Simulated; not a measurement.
Several settings on one geometry of Al(PMe2H)H3 (C2H10AlP) (that of the charge 0 singlet, PBE-D4/def2-SVP). The program on 4 threads of Arm Neoverse V1 on a shared host; times are rough.

```tsv
atom	x (Å)	y (Å)	z (Å)
Al1	-0.7136	-0.0324	-2.1726
P2	-0.4513	-0.0211	0.2841
C3	0.5320	-1.4405	0.9231
C4	0.4060	1.4814	0.9145
H5	-1.6155	-0.0685	1.1168
H6	-0.0031	-2.3815	0.6893
H7	0.7070	-1.3723	2.0145
H8	1.5028	-1.4559	0.3893
H9	1.3728	1.5771	0.3816
H10	-0.2082	2.3709	0.6735
H11	0.5847	1.4357	2.0065
H12	0.8874	0.0047	-2.4364
H13	-1.5310	1.3434	-2.3882
H14	-1.4700	-1.4411	-2.3958
```

Totals from different functionals, basis sets or treatments of relativity can't be compared as stabilities.

The 6-31G sets use Cartesian d functions.

The spins typed aren't always the lowest for that charge.

(1) Give the basis size and estimate the energy, ⟨S²⟩, dipole and time of these runs.

```json
{"run": "1", "method": "UKS B97M-V/def2-mTZVPP", "charge": "0", "state": "triplet", "further keys": "scf: {omitted_lower_state_checks: [starts]}"}
{"run": "2", "method": "UKS SVWN5/def2-SVP", "charge": "0", "state": "triplet", "further keys": "pseudopotentials: {relativity: none}; forces asked"}
{"run": "3", "method": "RKS ωB97X/6-31G*", "charge": "0", "state": "singlet", "further keys": "scf: {omitted_lower_state_checks: [starts]}; forces asked"}
```

Results:

(1) 
| run | functions | energy (Eh) | ⟨S²⟩ | dipole (D) | wall time |
| --- | --- | --- | --- | --- | --- |
| 1 | 137 | -665.6699 | 2.00 | – | 33 s |
| 2 | 114 | -662.4122 | 2.00 | 4.02 | 6.5 s |
| 3 | 88 | -665.9367 | – | 5.62 | 3.9 s |
